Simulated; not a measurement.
Reactions of C2H2F4 (`FCC(F)(F)F`).

Gas-phase electronic energies from the program, PBE0-D4/def2-TZVP geometries. CCSD(T)/CBS is the MP2 limit (def2-TZVPP, def2-QZVPP) plus CCSD(T) − MP2 in def2-TZVPP, frozen cores. This one scheme is used for every species. Elements past krypton have def2 core potentials. For I outer-core shells are correlated without core-valence functions, which leaves a few kJ/mol of doubt a bond. Each species was taken in one conformer, which may not be the lowest. Close contacts that the SMILES don't draw, and that count in the energies: F···Al 2.03 Å in `[F][Al]([F])[O]CC(F)(F)F`.

```
                                                            reaction  MP2/CBS(def2) (eV)  CCSD(T)/CBS(def2) (eV)
                              `FCC(F)(F)F` + HI → `FC(F)(F)CI` + H–F               -0.69                   -0.54
                   `FCC(F)(F)F` + `OC(F)F` → `FC(F)OC(F)(F)F` + `CF`                0.43                    0.40
                 `FCC(F)(F)F` + `NC[SiH3]` → `FCNC[SiH3]` + `FC(F)F`               -0.11                   -0.08
                     `FCC(F)(F)F` + `NB(N)O` → `NB(O)NCF` + `FC(F)F`                0.03                    0.05
`FCC(F)(F)F` + `[OH][Al]([F])[F]` → `[F][Al]([F])[O]CC(F)(F)F` + H–F               -0.26                   -0.25
                       `FCC(F)(F)F` + `OBCl` → `FC(F)(F)OBCl` + `CF`                0.32                    0.30
         `FCC(F)(F)F` + `FC(F)C(F)F` → `FCC(F)(F)C(F)(F)C(F)F` + H–F                0.04                    0.08
```

Largest T1 diagnostic: 0.013, for `[OH][Al]([F])[F]`.

Wall-clock times of runs on species here (2 to 14 atoms): PBE0-D4/def2-TZVPP single point (18 runs), 0.15 to 13 s each on 2 to 4 threads, plus one NVIDIA H100 GPU for 2 of the runs; PBE0-D4/def2-TZVP vibrational analysis (15 runs), 1.2 s to 6.8 min each on 2 to 4 threads, plus one NVIDIA H100 GPU for one of the runs. They ran on various AMD EPYC, Arm Neoverse and Intel Xeon processors (where recorded). Some hosts and some GPUs were shared, and the program was a development build.
